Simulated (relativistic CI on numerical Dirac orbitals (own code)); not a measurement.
## Forbidden lines of Fr IX

Calculated at this level of theory: Dirac-Coulomb-Breit CI, orbitals from a KLI potential per configuration, model QED, unscaled Slater integrals (own radial code, finite nucleus).

Configurations in the expansion (outside the closed core [Xe] 4f14): 5d¹⁰6s, 5d¹⁰6p, 5d¹⁰6d, 5d⁹6s², 5d¹⁰5f, 5d¹⁰6f, 5d⁹6s5f, 5d¹⁰6g, 5d¹⁰7s, 5d⁹6s6p, 5d¹⁰7p, 5d⁹6s5g. Double excitations out of closed p, d and f shells are left out; levels of such configurations are missing from the list, as are those of other unlisted configurations, and high levels can miss mixing partners.

| λ vac (nm) | Lower | Upper | Type | A (s⁻¹) | E lower (cm⁻¹) | E upper (cm⁻¹) |
| --- | --- | --- | --- | --- | --- | --- |
| 27.390 | 5d¹⁰5f ²F°7/2 [5] | 5d⁹6s5f ²G°9/2 [71] | E2 | 2.42e+05 | 305266 | 670359 |
| 27.596 | 5d¹⁰5f ²F°5/2 [4] | 5d⁹6s5f ²H°9/2 [69] | E2 | 3.80e+04 | 303086 | 665458 |
| 27.763 | 5d¹⁰5f ²F°7/2 [5] | 5d⁹6s5f ²H°9/2 [69] | E2 | 4.30e+03 | 305266 | 665458 |
| 27.770 | 5d¹⁰5f ²F°5/2 [4] | 5d⁹6s5f ⁴G°7/2 [68] | E2 | 3.82e+04 | 303086 | 663193 |
| 27.939 | 5d¹⁰5f ²F°7/2 [5] | 5d⁹6s5f ⁴G°7/2 [68] | E2 | 3.26e+04 | 305266 | 663193 |
| 28.297 | 5d¹⁰5f ²F°7/2 [5] | 5d⁹6s5f ²H°11/2 [65] | E2 | 1.51e+05 | 305266 | 658663 |
| 28.527 | 5d¹⁰5f ²F°5/2 [4] | 5d⁹6s5f ⁴H°9/2 [63] | E2 | 1.04e+05 | 303086 | 653632 |
| 28.842 | 5d¹⁰5f ²F°5/2 [4] | 5d⁹6s5f ⁴H°7/2 [62] | E2 | 5.63e+04 | 303086 | 649806 |
| 29.917 | 5d¹⁰5f ²F°5/2 [4] | 5d⁹6s5f ²G°9/2 [58] | E2 | 1.12e+04 | 303086 | 637349 |
| 30.113 | 5d¹⁰5f ²F°7/2 [5] | 5d⁹6s5f ²G°9/2 [58] | E2 | 5.14e+04 | 305266 | 637349 |
| 31.087 | 5d¹⁰5f ²F°5/2 [4] | 5d⁹6s5f ²G°9/2 [53] | E2 | 2.80e+04 | 303086 | 624766 |
| 31.299 | 5d¹⁰5f ²F°7/2 [5] | 5d⁹6s5f ²G°9/2 [53] | E2 | 4.61e+04 | 305266 | 624766 |
| 31.304 | 5d¹⁰5f ²F°5/2 [4] | 5d⁹6s5f ⁴H°7/2 [50] | E2 | 5.88e+04 | 303086 | 622533 |
| 31.335 | 5d¹⁰5f ²F°7/2 [5] | 5d⁹6s5f ⁴G°11/2 [52] | E2 | 3.46e+04 | 305266 | 624400 |
| 31.456 | 5d¹⁰5f ²F°7/2 [5] | 5d⁹6s5f ²H°11/2 [51] | E2 | 4.48e+04 | 305266 | 623168 |
| 31.726 | 5d¹⁰5f ²F°5/2 [4] | 5d⁹6s5f ⁴F°9/2 [49] | E2 | 7.71e+03 | 303086 | 618286 |
| 31.947 | 5d¹⁰5f ²F°7/2 [5] | 5d⁹6s5f ⁴F°9/2 [49] | E2 | 2.54e+03 | 305266 | 618286 |
| 32.324 | 5d¹⁰5f ²F°5/2 [4] | 5d⁹6s5f ⁴H°9/2 [44] | E2 | 5.09e+04 | 303086 | 612456 |
| 32.979 | 5d¹⁰5f ²F°7/2 [5] | 5d⁹6s5f ⁴H°11/2 [42] | E2 | 1.83e+04 | 305266 | 608488 |
| 52.223 | 5d⁹6s6p ⁴P°5/2 [10] | 5d⁹6s5f ⁴F°9/2 [49] | E2 | 1.15e+03 | 426801 | 618286 |
| 53.863 | 5d⁹6s6p ⁴P°5/2 [10] | 5d⁹6s5f ⁴H°9/2 [44] | E2 | 9.03e+03 | 426801 | 612456 |
| 54.109 | 5d⁹6s6p ⁴F°7/2 [12] | 5d⁹6s5f ²G°9/2 [53] | E2 | 7.74e+03 | 439955 | 624766 |
| 54.212 | 5d⁹6s6p ²F°5/2 [13] | 5d⁹6s5f ²G°9/2 [53] | E2 | 5.65e+03 | 440305 | 624766 |
| 54.581 | 5d⁹6s6p ⁴F°7/2 [12] | 5d⁹6s5f ²H°11/2 [51] | E2 | 2.68e+03 | 439955 | 623168 |
| 54.907 | 5d⁹6s6p ²F°5/2 [16] | 5d⁹6s5f ²H°9/2 [69] | E2 | 3.61e+03 | 483331 | 665458 |
| 56.075 | 5d⁹6s6p ⁴F°7/2 [12] | 5d⁹6s5f ⁴F°9/2 [49] | E2 | 4.03e+03 | 439955 | 618286 |
| 56.186 | 5d⁹6s6p ²F°5/2 [13] | 5d⁹6s5f ⁴F°9/2 [49] | E2 | 4.30e+03 | 440305 | 618286 |
| 56.443 | 5d¹⁰6p ²P°1/2 [2] | 5d¹⁰5f ²F°5/2 [4] | E2 | 2.79e+04 | 125915 | 303086 |
| 57.971 | 5d⁹6s6p ⁴F°7/2 [12] | 5d⁹6s5f ⁴H°9/2 [44] | E2 | 6.37e+03 | 439955 | 612456 |
| 58.089 | 5d⁹6s6p ²F°5/2 [13] | 5d⁹6s5f ⁴H°9/2 [44] | E2 | 1.42e+04 | 440305 | 612456 |
| 58.720 | 5d⁹6s6p ²F°5/2 [16] | 5d⁹6s5f ⁴H°9/2 [63] | E2 | 1.60e+04 | 483331 | 653632 |
| 59.336 | 5d⁹6s6p ⁴F°7/2 [12] | 5d⁹6s5f ⁴H°11/2 [42] | E2 | 1.76e+04 | 439955 | 608488 |
| 74.168 | 5d⁹6s6p ⁴F°9/2 [19] | 5d⁹6s5f ⁴G°11/2 [52] | E2 | 2.75e+03 | 489571 | 624400 |
| 77.691 | 5d⁹6s6p ⁴F°9/2 [19] | 5d⁹6s5f ⁴F°9/2 [49] | E2 | 1.35e+03 | 489571 | 618286 |
| 80.609 | 5d⁹6s6p ²D°5/2 [21] | 5d⁹6s5f ²G°9/2 [53] | E2 | 3.12e+03 | 500711 | 624766 |
| 80.891 | 5d⁹6s6p ⁴D°7/2 [22] | 5d⁹6s5f ⁴G°11/2 [52] | E2 | 4.18e+03 | 500776 | 624400 |
| 81.814 | 5d⁹6s6p ²D°5/2 [32] | 5d⁹6s5f ²H°9/2 [69] | E2 | 1.23e+03 | 543230 | 665458 |
| 84.092 | 5d⁹6s6p ⁴F°9/2 [19] | 5d⁹6s5f ⁴H°11/2 [42] | E2 | 8.98e+02 | 489571 | 608488 |
| 84.584 | 5d⁹6s6p ²F°7/2 [31] | 5d⁹6s5f ²H°11/2 [65] | E2 | 4.17e+03 | 540438 | 658663 |
| 84.776 | 5d¹⁰6p ²P°3/2 [3] | 5d¹⁰5f ²F°7/2 [5] | E2 | 5.28e+03 | 187308 | 305266 |
| 85.100 | 5d⁹6s6p ⁴D°7/2 [22] | 5d⁹6s5f ⁴F°9/2 [49] | E2 | 2.37e+03 | 500776 | 618286 |
| 86.245 | 5d⁹6s6p ⁴F°9/2 [19] | 5d⁹6s5f ⁴H°13/2 [41] | E2 | 4.54e+03 | 489571 | 605520 |
| 86.373 | 5d¹⁰6p ²P°3/2 [3] | 5d¹⁰5f ²F°5/2 [4] | E2 | 1.03e+03 | 187308 | 303086 |
| 109.20 | 5d⁹6s6p ²F°7/2 [27] | 5d⁹6s5f ²H°11/2 [51] | E2 | 1.06e+03 | 531596 | 623168 |
| 201.55 | 5d⁹6s6p ⁴F°7/2 [12] | 5d⁹6s6p ⁴F°9/2 [19] | M1 | 1.60e+03 | 439955 | 489571 |

Terms are leading LS components. Brackets give the number of a level in order of energy, since labels repeat. The list gives strong lines, with weight on those to low levels, among the lowest 102 of 118 levels, so that lines to higher ones, which can be the strongest, are missing. Levels whose partners in the same complex of configurations lie outside the list can be far off, and so can their lines. Rates are taken at the computed energies, electric ones in the length gauge.

At this charge configurations can still be misplaced by up to about 7 % of their energy. Levels and lines within the n = 5 or 6 shells can be off by up to 10 % or somewhat more, and those that change n by about 2 %, since core polarisation is missing. Levels that differ in their count of f electrons can be misplaced by several ten thousand cm⁻¹, since the correlation energy of f electrons is missing or only estimated; rates across such gaps can be off by orders of magnitude.

Question: From the table, what is the radiative lifetime of 5d⁹6s5f ⁴F°9/2?

Answer: The listed rates from this level add up to about 2.35e+04 s⁻¹, 99 % of its decay; with all channels τ = 4.21e-05 s.

LS names give the leading component of a level, which can be under half, so a name can repeat, a term be missing and a line seem to break the LS rules.

The run behind this took 1.1 s (wall time) on one thread of Intel Xeon 6975P-C (Granite Rapids). The host was shared with other jobs, which can slow a run.
